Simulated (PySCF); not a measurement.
PySCF input (TPSSh/def2-TZVPD):

```python
from pyscf import gto, scf, dft

mol = gto.M(
    atom='''
    Te   -0.00255578   -0.25072198    0.06810563
    F     2.05783164   -0.11350713    0.01357017
    F     0.01659338    1.62780796   -0.44217460
    F    -2.05965827   -0.06568495    0.03510521
    ''',
    basis='def2-tzvpd',
    ecp='def2-tzvp',
    charge=-1,
    spin=0,
    verbose=4,
)

mf = dft.RKS(mol, xc='tpssh').density_fit(auxbasis='def2-universal-jkfit')
mf.grids.level = 3
mf.conv_tol = 1e-9
mf.max_cycle = 100
mf.max_memory = 1500
mf.kernel()
if not mf.converged:
    mf = mf.newton()
    mf.kernel(mf.make_rdm1())
mf.analyze()
```

Output:

```
ECP def2-tzvp not found for  F
PySCF version 2.14.0

[INPUT] verbose = 4
[INPUT] num. atoms = 4
[INPUT] num. electrons = 52
[INPUT] charge = -1
[INPUT] spin (= nelec alpha-beta = 2S) = 0
[INPUT] symmetry False subgroup None
[INPUT] Mole.unit = angstrom
[INPUT] Symbol           X                Y                Z      unit          X                Y                Z       unit  Magmom
[INPUT]  1 Te    -0.002555780000  -0.250721980000   0.068105630000 AA   -0.004829724235  -0.473795875609   0.128700988241 Bohr   0.0
[INPUT]  2 F      2.057831640000  -0.113507130000   0.013570170000 AA    3.888738210065  -0.214497388885   0.025643904764 Bohr   0.0
[INPUT]  3 F      0.016593380000   1.627807960000  -0.442174600000 AA    0.031356943681   3.076111227787  -0.835588893239 Bohr   0.0
[INPUT]  4 F     -2.059658270000  -0.065684950000   0.035105210000 AA   -3.892190040495  -0.124126566006   0.066339232445 Bohr   0.0

nuclear repulsion = 211.293508678089
number of shells = 61
number of NR pGTOs = 266
number of NR cGTOs = 179
basis = def2-tzvpd
ecp = def2-tzvp

******** <class 'pyscf.df.df_jk.DFRKS'> ********
method = DFRKS
initial guess = minao
damping factor = 0
level_shift factor = 0
DIIS = <class 'pyscf.scf.diis.CDIIS'>
diis_start_cycle = 1
diis_space = 8
diis_damp = 0
SCF conv_tol = 1e-09
SCF conv_tol_grad = None
SCF max_cycles = 100
direct_scf = False
XC library pyscf.dft.libxc version 7.1.2
    S. Lehtola, C. Steigemann, M. J. T. Oliveira, and M. A. L. Marques,  SoftwareX 7, 1–5 (2018)
XC functionals = tpssh
    V. N. Staroverov, G. E. Scuseria, J. Tao, and J. P. Perdew,  J. Chem. Phys. 119, 12129 (2003)
radial grids:
    Treutler-Ahlrichs [JCP 102, 346 (1995); DOI:10.1063/1.469408] (M4) radial grids

becke partition: Becke, JCP 88, 2547 (1988); DOI:10.1063/1.454033
pruning grids: <function nwchem_prune>
grids dens level: 3
symmetrized grids: False
atomic radii adjust function: <function treutler_atomic_radii_adjust>
small_rho_cutoff = 0
Set gradient conv threshold to 3.16228e-05
Initial guess from minao.
tot grids = 64744
******** <class 'pyscf.df.df.DF'> ********
auxbasis = def2-universal-jkfit
init E= -525.944878296095
  HOMO = -0.787122735100343  LUMO = -0.709787664836981  gap/eV = 2.10439
cycle= 1 E= -565.916525435429  delta_E=  -40  |g|= 3.31  |ddm|= 28.2

WARN: HOMO 0.149088173220198 == LUMO 0.14968106831174

[...]
cycle= 12 E= -567.705861381539  delta_E= -1.02e-12  |g|= 1.6e-06  |ddm|= 7.68e-06
  HOMO = -0.0131959243982109  LUMO = 0.0920970013596367  gap/eV = 2.86517
Extra cycle  E= -567.705861381538  delta_E= 1.02e-12  |g|= 3.52e-06  |ddm|= 3.12e-06
converged SCF energy = -567.705861381538
**** SCF Summaries ****
Total Energy =                        -567.705861381537602
Nuclear Repulsion Energy =             211.293508678088955
One-electron Energy =                -1318.723747006741178
Two-electron Energy =                  539.724376947114592
Two-electron Coulomb Energy =          592.058297908869690
DFT Exchange-Correlation Energy =      -52.333920961755112
HOMO-LUMO gap [eV] =                     2.865166447971994
**** MO energy ****
MO #1   energy= -24.3950374391501  occ= 2
MO #2   energy= -24.3485662730828  occ= 2
MO #3   energy= -24.3485559430231  occ= 2
MO #4   energy= -6.04306404714553  occ= 2
MO #5   energy= -4.19242248407093  occ= 2
MO #6   energy= -4.19188541292725  occ= 2
MO #7   energy= -4.17304345165652  occ= 2
MO #8   energy= -1.41889005868438  occ= 2
MO #9   energy= -1.41670511445971  occ= 2
MO #10  energy= -1.40084803194808  occ= 2
MO #11  energy= -1.4006054277574   occ= 2
MO #12  energy= -1.3959236610795   occ= 2
MO #13  energy= -0.941144668437598 occ= 2
MO #14  energy= -0.888619276398363 occ= 2
MO #15  energy= -0.885953895586311 occ= 2
MO #16  energy= -0.421888109922943 occ= 2
MO #17  energy= -0.242105969035757 occ= 2
MO #18  energy= -0.241963193194174 occ= 2
MO #19  energy= -0.209641280039323 occ= 2
MO #20  energy= -0.194352993532318 occ= 2
MO #21  energy= -0.162426501121379 occ= 2
MO #22  energy= -0.159087307670412 occ= 2
MO #23  energy= -0.155202279409748 occ= 2
MO #24  energy= -0.147691862306157 occ= 2
MO #25  energy= -0.120649125584634 occ= 2
MO #26  energy= -0.0131959243982109 occ= 2
MO #27  energy= 0.0920970013596367 occ= 0
MO #28  energy= 0.125846862256646  occ= 0
MO #29  energy= 0.133073141821365  occ= 0
MO #30  energy= 0.135897881755613  occ= 0
MO #31  energy= 0.158966298725046  occ= 0
MO #32  energy= 0.175773420971592  occ= 0
MO #33  energy= 0.212325152656182  occ= 0
MO #34  energy= 0.229041690670839  occ= 0
MO #35  energy= 0.244757900560323  occ= 0
MO #36  energy= 0.250330768233777  occ= 0
MO #37  energy= 0.255694182438222  occ= 0
MO #38  energy= 0.269398106866135  occ= 0
MO #39  energy= 0.289427654683038  occ= 0
MO #40  energy= 0.293261746397711  occ= 0
MO #41  energy= 0.302734736531304  occ= 0
MO #42  energy= 0.303393985974757  occ= 0
MO #43  energy= 0.308104013297788  occ= 0
MO #44  energy= 0.341234237498597  occ= 0
MO #45  energy= 0.356179100314627  occ= 0
MO #46  energy= 0.362259621503688  occ= 0
MO #47  energy= 0.386385782018224  occ= 0
MO #48  energy= 0.398073262526204  occ= 0
MO #49  energy= 0.407627323932387  occ= 0
MO #50  energy= 0.420768153036596  occ= 0
MO #51  energy= 0.493635765374002  occ= 0
MO #52  energy= 0.497584159795498  occ= 0
MO #53  energy= 0.523771102086388  occ= 0
MO #54  energy= 0.527680400313293  occ= 0
MO #55  energy= 0.532539271689608  occ= 0
MO #56  energy= 0.559973098924925  occ= 0
MO #57  energy= 0.575507516260429  occ= 0
MO #58  energy= 0.643130985829924  occ= 0
MO #59  energy= 0.671599634022351  occ= 0
MO #60  energy= 0.684180766009851  occ= 0
MO #61  energy= 0.709054312618154  occ= 0
MO #62  energy= 0.713532070910596  occ= 0
MO #63  energy= 0.732730822199017  occ= 0
MO #64  energy= 0.76388874386966   occ= 0
MO #65  energy= 0.786752959870161  occ= 0
MO #66  energy= 0.791151712404472  occ= 0
MO #67  energy= 0.815439893845307  occ= 0
MO #68  energy= 0.821695755437163  occ= 0
MO #69  energy= 0.83528206411022   occ= 0
MO #70  energy= 0.836566560622132  occ= 0
MO #71  energy= 0.841779647151668  occ= 0
MO #72  energy= 0.854839230277896  occ= 0
MO #73  energy= 0.897862529844184  occ= 0
MO #74  energy= 0.904330874923047  occ= 0
MO #75  energy= 0.95806872502259   occ= 0
MO #76  energy= 0.966102479390717  occ= 0
MO #77  energy= 1.02163153436619   occ= 0
MO #78  energy= 1.0341972391054    occ= 0
MO #79  energy= 1.06247965550896   occ= 0
MO #80  energy= 1.08237642176986   occ= 0
MO #81  energy= 1.13849457043886   occ= 0
MO #82  energy= 1.15005922725074   occ= 0
MO #83  energy= 1.16770213741324   occ= 0
MO #84  energy= 1.19905792263242   occ= 0
MO #85  energy= 1.24857947211278   occ= 0
MO #86  energy= 1.25261707844134   occ= 0
MO #87  energy= 1.2556699823847    occ= 0
MO #88  energy= 1.27038517627055   occ= 0
MO #89  energy= 1.28803352461641   occ= 0
MO #90  energy= 1.32887800939632   occ= 0
MO #91  energy= 1.36000893088863   occ= 0
MO #92  energy= 1.47506094139474   occ= 0
MO #93  energy= 1.52439077025521   occ= 0
MO #94  energy= 1.58000380174091   occ= 0
MO #95  energy= 1.61428890402207   occ= 0
MO #96  energy= 1.64035733485365   occ= 0
MO #97  energy= 1.6665677813633    occ= 0
MO #98  energy= 1.70080778025998   occ= 0
MO #99  energy= 1.71635487929246   occ= 0
MO #100 energy= 1.82272978810525   occ= 0
MO #101 energy= 2.41473265252083   occ= 0
MO #102 energy= 2.44814883866156   occ= 0
MO #103 energy= 2.46002592483772   occ= 0
MO #104 energy= 2.46429570836704   occ= 0
MO #105 energy= 2.46687147711176   occ= 0
MO #106 energy= 2.48242141849445   occ= 0
MO #107 energy= 2.48274773540576   occ= 0
[...]
```
